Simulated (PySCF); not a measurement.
Electronic absorption of SnH2Me(OiPr)

SnH2Me(OiPr), C4H12OSn.
Cartesian coordinates in Å at the PBE0-D3(BJ)/def2-SVP level; atoms count from 1:
```xyz
18
C4H12OSn angstrom
Sn     0.4366    1.6884    0.5879
H      0.3594    1.6161    2.3042
H      2.0691    1.6959    0.0426
C     -0.7610    3.2598   -0.2242
H     -1.8014    3.1288    0.1038
H     -0.7226    3.2163   -1.3211
H     -0.3957    4.2393    0.1150
O     -0.4022    0.0439   -0.1717
C      0.2951   -1.1702   -0.2918
C     -0.5025   -2.0595   -1.2300
C      0.5131   -1.8276    1.0644
H      1.2943   -1.0002   -0.7518
H     -1.4965   -2.2598   -0.8003
H      0.0064   -3.0199   -1.4049
H     -0.6460   -1.5547   -2.1963
H      1.1140   -1.1842    1.7283
H     -0.4565   -2.0061    1.5557
H      1.0401   -2.7895    0.9679
```

Theory: PySCF, TDDFT wB97X-D/def2-SVPD, vertical, gas phase, core orbitals frozen in the response, def2 core potentials past Kr. Spin–orbit coupling is left out.

**Question.** Predict the UV-vis stick spectrum at this level.

**Answer.** 

| state | E (eV) | λ (nm) | f | main configurations (H = HOMO, L = LUMO) |
| --- | --- | --- | --- | --- |
| S1 | 6.16 | 201.3 | 0.0080 | H→L (60%), H→L+2 (19%) |
| S2 | 7.01 | 176.8 | 0.136 | H-1→L (49%), H-1→L+2 (18%), H-1→L+1 (12%) |
| S3 | 7.04 | 176.1 | 0.030 | H→L+1 (84%) |
| S4 | 7.19 | 172.4 | 0.026 | H→L+2 (67%), H→L (11%) |
| S5 | 7.62 | 162.7 | 0.017 | H-2→L (60%), H-2→L+1 (13%), H-1→L+2 (11%) |
| S6 | 7.69 | 161.1 | 0.038 | H-1→L+1 (80%) |
| S7 | 7.78 | 159.3 | 0.0080 | H-3→L (40%), H→L+3 (34%) |
| S8 | 7.83 | 158.3 | 0.026 | H-1→L+2 (54%), H-1→L (14%), H-1→L+3 (11%) |
| S9 | 8.12 | 152.7 | 0.064 | H→L+3 (32%), H-3→L (28%), H-2→L+2 (12%) |
| S10 | 8.23 | 150.7 | 0.031 | H-2→L+2 (34%), H→L+4 (24%), H-2→L (12%) |

Triplets, Tamm–Dancoff:

```json
{"state": "T1", "E (eV)": "5.77", "λ (nm)": "214.8", "main configurations (H = HOMO, L = LUMO)": "H→L (57%), H→L+2 (21%)"}
{"state": "T2", "E (eV)": "6.32", "λ (nm)": "196.2", "main configurations (H = HOMO, L = LUMO)": "H-1→L (57%), H-1→L+2 (19%)"}
{"state": "T3", "E (eV)": "6.73", "λ (nm)": "184.2", "main configurations (H = HOMO, L = LUMO)": "H→L+1 (69%)"}
{"state": "T4", "E (eV)": "6.99", "λ (nm)": "177.4", "main configurations (H = HOMO, L = LUMO)": "H→L+2 (36%), H-2→L+1 (12%), H-2→L+2 (11%)"}
```

The lowest singlet comes at 201 nm (594 kJ/mol) in the ultraviolet; it is weak; its leading configuration is HOMO→LUMO (60%). The most intense listed level is S2 at 7.01 eV (177 nm, f = 0.136), 0.85 eV above S1. Löwdin shares by element: HOMO oxygen 58%, carbon 20% or more, tin 6% (atoms not listed hold the other 16%); LUMO tin 51%, hydrogen 20% or more, oxygen 10% (atoms not listed hold the other 19%). Of the 10 states listed, 8 reach f = 0.01 and none stays under 0.0005. Orbital energies (eV): HOMO-3 -10.92, HOMO-2 -10.50, HOMO-1 -9.68, HOMO -9.15, LUMO 1.53, LUMO+1 1.80, LUMO+2 1.99. Weighted by f, the mean energy of these states is 7.46 eV. No computed singlet lies in the visible range (380 to 750 nm); the lowest, at 201 nm, stands 2.90 eV above its violet end (3.26 eV). The window holds the lowest 10 singlets.

One conformer stands for the species.

Timing: the TDDFT wB97X-D/def2-SVPD run behind this (18 atoms in its input) took 2.7 min on one thread of AMD EPYC, with a peak memory of 1.1 GiB. The host was shared, so the time is rough.
